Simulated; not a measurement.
**Cost against result**

Saddle point of CH$_{5}$FOSSi, singlet (CH₄OSSi ([OH][C]([SiH3])[S]) + HF → CH₄OSSi ([O][C]([SiH3])[SH]) + HF; bonds formed: H1–F7, S5–H6; bonds broken: H1–O2, H6–F7), PBE0-D4/def2-TZVP structure:

```tsv
atom	x (Å)	y (Å)	z (Å)
H1	-0.0225	1.2505	-1.6049
O2	-0.1242	0.1449	-1.2589
C3	0.0094	0.1003	-0.0019
Si4	-0.1117	-1.6212	0.8226
S5	0.2884	1.4759	0.9494
H6	0.2546	2.3147	-0.3252
F7	0.1281	2.4269	-1.5919
H8	0.0330	-1.4569	2.2859
H9	0.9797	-2.4504	0.2590
H10	-1.4350	-2.1847	0.4659
```

Barriers are electronic and count from the start structure reached by relaxing down the imaginary mode.

Program: an electronic-structure code. Basis: as named in each row. Cores are frozen in the correlated methods. B3LYP uses VWN-RPA correlation. Extrapolation: Hartree–Fock as exp(−7.88 √X), correlation as X^−2.97.

Times are rough, for one single point on 4 threads of a shared host (Intel Xeon).

The estimate by CCSD(T) at an estimated basis limit (MP2 extrapolated from triple and quadruple zeta, plus CCSD(T) − MP2 in triple zeta) is 0.543 eV.

```json
{"method": "HF", "basis": "STO-3G", "time (s)": "under 1", "barrier (eV)": "0.399", "method less estimate": "-0.144"}
{"method": "PBE-D4", "basis": "STO-3G", "time (s)": "under 1", "barrier (eV)": "-1.215", "method less estimate": "-1.758"}
{"method": "SPW92", "basis": "def2-SVP", "time (s)": "1", "barrier (eV)": "-0.016", "method less estimate": "-0.558"}
{"method": "PBE-D4", "basis": "def2-SVP", "time (s)": "2", "barrier (eV)": "0.173", "method less estimate": "-0.370"}
{"method": "B3LYP-D4", "basis": "6-31G", "time (s)": "2", "barrier (eV)": "0.404", "method less estimate": "-0.139"}
{"method": "PBE0-D4", "basis": "def2-SVP", "time (s)": "2", "barrier (eV)": "0.348", "method less estimate": "-0.194"}
{"method": "SPW92", "basis": "def2-TZVPP", "time (s)": "3", "barrier (eV)": "0.046", "method less estimate": "-0.497"}
{"method": "PBE-D4", "basis": "def2-TZVPP", "time (s)": "4", "barrier (eV)": "0.235", "method less estimate": "-0.308"}
{"method": "BLYP-D4", "basis": "def2-TZVPP", "time (s)": "4", "barrier (eV)": "0.309", "method less estimate": "-0.233"}
{"method": "r2SCAN-D4", "basis": "def2-TZVPP", "time (s)": "6", "barrier (eV)": "0.292", "method less estimate": "-0.250"}
{"method": "B3LYP-D4", "basis": "def2-TZVPP", "time (s)": "6", "barrier (eV)": "0.423", "method less estimate": "-0.120"}
{"method": "BHLYP-D4", "basis": "def2-TZVPP", "time (s)": "6", "barrier (eV)": "0.596", "method less estimate": "0.053"}
{"method": "PBE0-D4", "basis": "def2-TZVPP", "time (s)": "7", "barrier (eV)": "0.390", "method less estimate": "-0.153"}
{"method": "wB97M-V", "basis": "def2-SVP", "time (s)": "8", "barrier (eV)": "0.463", "method less estimate": "-0.079"}
{"method": "CAM-B3LYP-D4", "basis": "def2-TZVPP", "time (s)": "8", "barrier (eV)": "0.426", "method less estimate": "-0.116"}
{"method": "r2SCAN0-D4", "basis": "def2-TZVPP", "time (s)": "8", "barrier (eV)": "0.424", "method less estimate": "-0.119"}
{"method": "CCSD(T)", "basis": "def2-SVP", "time (s)": "9", "barrier (eV)": "0.542", "method less estimate": "-0.001"}
{"method": "B97M-V", "basis": "def2-TZVPP", "time (s)": "11", "barrier (eV)": "0.476", "method less estimate": "-0.067"}
{"method": "RPA on PBE", "basis": "def2-TZVPP", "time (s)": "11", "barrier (eV)": "0.468", "method less estimate": "-0.075"}
{"method": "B2PLYP", "basis": "def2-TZVPP", "time (s)": "12", "barrier (eV)": "0.465", "method less estimate": "-0.078"}
{"method": "PBE-QIDH", "basis": "def2-TZVPP", "time (s)": "12", "barrier (eV)": "0.485", "method less estimate": "-0.058"}
{"method": "wB97X-V", "basis": "def2-TZVPP", "time (s)": "13", "barrier (eV)": "0.454", "method less estimate": "-0.089"}
{"method": "wB97M-V", "basis": "def2-TZVPP", "time (s)": "14", "barrier (eV)": "0.505", "method less estimate": "-0.037"}
{"method": "MP2", "basis": "def2-QZVPP", "time (s)": "48", "barrier (eV)": "0.500", "method less estimate": "-0.042"}
{"method": "CCSD(T)", "basis": "def2-TZVPP", "time (s)": "200", "barrier (eV)": "0.530", "method less estimate": "-0.012"}
```

All methods are single points on the PBE0-D4 structures; a negative value means that the method puts the saddle structure below the start.

T1 diagnostic: at most 0.019.

Labels in which every atom is bracketed show which atoms are joined, not bond orders.
